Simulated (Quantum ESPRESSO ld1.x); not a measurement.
Input (ld1.x (Quantum ESPRESSO 7.5)):

```
 &input
    zed=101.0,
    iswitch=1,
    rel=2,
    dft='RXC-VWN',
    config='[Kr] 4d5',
    rel_dist='energy',
    lsmall=.true.,
    prefix='ld1',
    max_out_wfc=37,
    file_charge='ld1.rho',
 /
```

It prints (banner and zero overlaps left out):

```
     Program LD1 v.7.5 starts

     --------------------------- All-electron run ----------------------------

     dirac relativistic calculation

     atomic number is101.00
     dft =RXC-VWN   lsd =0 sic =0 latt =0  beta=0.20 tr2=1.0E-14
     Exchange-correlation= RXC-VWN
                           (   3   2   0   0   0   0   0)
     mesh =2153 r(mesh) =  99.57185 a.u. xmin = -8.00 dx = 0.00800
     1 Ry =  13.60569312 eV, c = 137.03599908

     n l j   nl                  e(Ry)          e(Ha)          e(eV)
     Spin orbit split results
     1 0 0.5 1S 1( 2.00)    -10910.4641     -5455.2321   -148444.4269
     2 0 0.5 2S 1( 2.00)     -2317.9258     -1158.9629    -31536.9873
     2 1 0.5 2P 1( 2.00)     -2248.7857     -1124.3928    -30596.2881
     2 1 1.5 2P 1( 4.00)     -1802.9122      -901.4561    -24529.8703
     3 0 0.5 3S 1( 2.00)      -781.3595      -390.6797    -10630.9371
     3 1 0.5 3P 1( 2.00)      -751.1707      -375.5854    -10220.1982
     3 1 1.5 3P 1( 4.00)      -643.0273      -321.5136     -8748.8320
     4 0 0.5 4S 1( 2.00)      -361.8481      -180.9240     -4923.1936
     4 1 0.5 4P 1( 2.00)      -348.2999      -174.1499     -4738.8609
     4 1 1.5 4P 1( 4.00)      -312.2688      -156.1344     -4248.6331
     3 2 1.5 3D 1( 4.00)      -599.1637      -299.5818     -8152.0368
     3 2 2.5 3D 1( 6.00)      -578.2662      -289.1331     -7867.7123
     4 2 1.5 4D 1( 4.00)      -292.6308      -146.3154     -3981.4449
     4 2 2.5 4D 1( 1.00)      -285.6096      -142.8048     -3885.9160
     Averaged results
     1 0     1S 1( 2.00)    -10910.4641     -5455.2321   -148444.4269
     2 0     2S 1( 2.00)     -2317.9258     -1158.9629    -31536.9873
     2 1     2P 1( 6.00)     -1951.5367      -975.7684    -26552.0096
     3 0     3S 1( 2.00)      -781.3595      -390.6797    -10630.9371
     3 1     3P 1( 6.00)      -679.0751      -339.5375     -9239.2874
     4 0     4S 1( 2.00)      -361.8481      -180.9240     -4923.1936
     4 1     4P 1( 6.00)      -324.2791      -162.1396     -4412.0424
     3 2     3D 1(10.00)      -586.6252      -293.3126     -7981.4421
     4 2     4D 1( 5.00)      -288.4181      -144.2090     -3924.1276

     final scf error:  6.9E-17 reached in  20 iterations

     Etot =  -65746.016435 Ry,  -32873.008218 Ha, -894520.123679 eV

     Ekin =   87138.384888 Ry,   43569.192444 Ha, 1185578.124025 eV
     Encl = -164342.620580 Ry,  -82171.310290 Ha,-2235995.262647 eV
     Eh   =   12087.267497 Ry,    6043.633749 Ha,  164455.652262 eV
     Exc  =    -629.048240 Ry,    -314.524120 Ha,   -8558.637319 eV

     normalization and overlap integrals

     s(1S/1S) =  1.000000  <r> =   0.0118  <r2> =    0.0002  r(max) =   0.0068
     s(2S/2S) =  1.000000  <r> =   0.0488  <r2> =    0.0029  r(max) =   0.0418
     s(2P/2P) =  1.000000  <r> =   0.0390  <r2> =    0.0020  r(max) =   0.0299
     s(2P/2P) =  1.000000  <r> =   0.0504  <r2> =    0.0031  r(max) =   0.0392
     s(3S/3S) =  1.000000  <r> =   0.1264  <r2> =    0.0185  r(max) =   0.1182
     s(3P/3P) =  1.000000  <r> =   0.1181  <r2> =    0.0164  r(max) =   0.1091
     s(3P/3P) =  1.000000  <r> =   0.1376  <r2> =    0.0220  r(max) =   0.1281
     s(4S/4S) =  1.000000  <r> =   0.2559  <r2> =    0.0740  r(max) =   0.2528
     s(4P/4P) =  1.000000  <r> =   0.2508  <r2> =    0.0717  r(max) =   0.2468
     s(4P/4P) =  1.000000  <r> =   0.2800  <r2> =    0.0890  r(max) =   0.2783
     s(3D/3D) =  1.000000  <r> =   0.1178  <r2> =    0.0162  r(max) =   0.0984
     s(3D/3D) =  1.000000  <r> =   0.1234  <r2> =    0.0177  r(max) =   0.1032
     s(4D/4D) =  1.000000  <r> =   0.2666  <r2> =    0.0816  r(max) =   0.2610
     s(4D/4D) =  1.000000  <r> =   0.2742  <r2> =    0.0861  r(max) =   0.2695

     ------------------------ End of All-electron run ------------------------
```

Run on one thread of a shared host, so times are rough (Intel(R) Xeon(R) Processor @ 2.60GHz): 0.67 s of CPU time, 0.68 s wall, 20 iterations on 2153 mesh points.
